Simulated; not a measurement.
Ts I, configuration [Rn] 5f14 6d10 7s2 7p5 (a chosen configuration; the ground configuration is not known).

All-electron calculation, scalar-relativistic Kohn-Sham, AM05, spin-polarised, spherical densities, point nucleus; open shells are filled with parallel spins first (spin-orbit coupling, left out, can overturn this in heavy ions). Program: a radial shooting solver on a logarithmic mesh with Libxc functionals.

Energy parts (hartree):
| part | energy |
|---|---|
| total | -53160.8398 |
| kinetic | 76128.4263 |
| electron-nucleus | -147046.9455 |
| Hartree | 18482.3725 |
| exchange-correlation | -724.6930 |

Orbitals (lengths in bohr, moments of r in powers of bohr; r(max) is where P^2 peaks):
1s up: occ. 1; eigenvalue (hartree) -8088.667; <1/r> 222.4; <r> 0.008825; r(max) 0.004495
1s down: occ. 1; eigenvalue (hartree) -8088.666; <1/r> 222.4; <r> 0.008825; r(max) 0.004495
2s up: occ. 1; eigenvalue (hartree) -1688.043; <1/r> 52.03; <r> 0.03728; r(max) 0.03084
2s down: occ. 1; eigenvalue (hartree) -1688.043; <1/r> 52.03; <r> 0.03728; r(max) 0.03084
2p up: occ. 3; eigenvalue (hartree) -1205.304; <1/r> 33.36; <r> 0.03922; r(max) 0.02998
2p down: occ. 3; eigenvalue (hartree) -1205.304; <1/r> 33.36; <r> 0.03922; r(max) 0.02998
3s up: occ. 1; eigenvalue (hartree) -457.1773; <1/r> 18.03; <r> 0.09834; r(max) 0.09062
3s down: occ. 1; eigenvalue (hartree) -457.1771; <1/r> 18.03; <r> 0.09834; r(max) 0.09062
3p up: occ. 3; eigenvalue (hartree) -329.6471; <1/r> 13.08; <r> 0.1106; r(max) 0.1019
3p down: occ. 3; eigenvalue (hartree) -329.6469; <1/r> 13.08; <r> 0.1106; r(max) 0.1019
3d up: occ. 5; eigenvalue (hartree) -263.0320; <1/r> 11.66; <r> 0.1026; r(max) 0.08485
3d down: occ. 5; eigenvalue (hartree) -263.0318; <1/r> 11.66; <r> 0.1026; r(max) 0.08485
4s up: occ. 1; eigenvalue (hartree) -133.9658; <1/r> 7.780; <r> 0.2100; r(max) 0.2017
4s down: occ. 1; eigenvalue (hartree) -133.9655; <1/r> 7.780; <r> 0.2100; r(max) 0.2017
4p up: occ. 3; eigenvalue (hartree) -92.96539; <1/r> 5.980; <r> 0.2418; r(max) 0.2321
4p down: occ. 3; eigenvalue (hartree) -92.96507; <1/r> 5.980; <r> 0.2418; r(max) 0.2321
4d up: occ. 5; eigenvalue (hartree) -67.69384; <1/r> 5.319; <r> 0.2501; r(max) 0.2353
4d down: occ. 5; eigenvalue (hartree) -67.69351; <1/r> 5.319; <r> 0.2501; r(max) 0.2353
4f up: occ. 7; eigenvalue (hartree) -45.11650; <1/r> 4.942; <r> 0.2362; r(max) 0.1973
4f down: occ. 7; eigenvalue (hartree) -45.11618; <1/r> 4.942; <r> 0.2362; r(max) 0.1973
5s up: occ. 1; eigenvalue (hartree) -36.75864; <1/r> 3.688; <r> 0.4109; r(max) 0.3999
5s down: occ. 1; eigenvalue (hartree) -36.75808; <1/r> 3.688; <r> 0.4109; r(max) 0.3999
5p up: occ. 3; eigenvalue (hartree) -22.96714; <1/r> 2.892; <r> 0.4855; r(max) 0.4685
5p down: occ. 3; eigenvalue (hartree) -22.96659; <1/r> 2.892; <r> 0.4855; r(max) 0.4685
5d up: occ. 5; eigenvalue (hartree) -13.58840; <1/r> 2.477; <r> 0.5443; r(max) 0.5139
5d down: occ. 5; eigenvalue (hartree) -13.58771; <1/r> 2.477; <r> 0.5443; r(max) 0.5139
6s up: occ. 1; eigenvalue (hartree) -7.72986; <1/r> 1.720; <r> 0.8146; r(max) 0.7769
6s down: occ. 1; eigenvalue (hartree) -7.72849; <1/r> 1.720; <r> 0.8146; r(max) 0.7768
5f up: occ. 7; eigenvalue (hartree) -5.13520; <1/r> 2.066; <r> 0.6256; r(max) 0.5559
5f down: occ. 7; eigenvalue (hartree) -5.13431; <1/r> 2.066; <r> 0.6256; r(max) 0.5559
6p up: occ. 3; eigenvalue (hartree) -3.78310; <1/r> 1.298; <r> 1.025; r(max) 0.9540
6p down: occ. 3; eigenvalue (hartree) -3.78186; <1/r> 1.298; <r> 1.024; r(max) 0.9540
6d up: occ. 5; eigenvalue (hartree) -1.14303; <1/r> 0.9605; <r> 1.352; r(max) 1.181
6d down: occ. 5; eigenvalue (hartree) -1.13891; <1/r> 0.9628; <r> 1.348; r(max) 1.180
7s up: occ. 1; eigenvalue (hartree) -0.93542; <1/r> 0.7016; <r> 1.852; r(max) 1.659
7s down: occ. 1; eigenvalue (hartree) -0.92256; <1/r> 0.7053; <r> 1.844; r(max) 1.654
7p up: occ. 3; eigenvalue (hartree) -0.23413; <1/r> 0.4438; <r> 2.838; r(max) 2.374
7p down: occ. 2; eigenvalue (hartree) -0.21416; <1/r> 0.4417; <r> 2.862; r(max) 2.368

The highest occupied level is 7p down at -5.828 eV. Summed over all electrons, <r^2> = 97.16 bohr^2, which gives a Langevin (diamagnetic) susceptibility term of -77 x 10^-6 cm^3/mol. Spin moment in Bohr magnetons: 1.

Time and hardware: the run behind this took 0.36 s on one thread (processor not recorded).
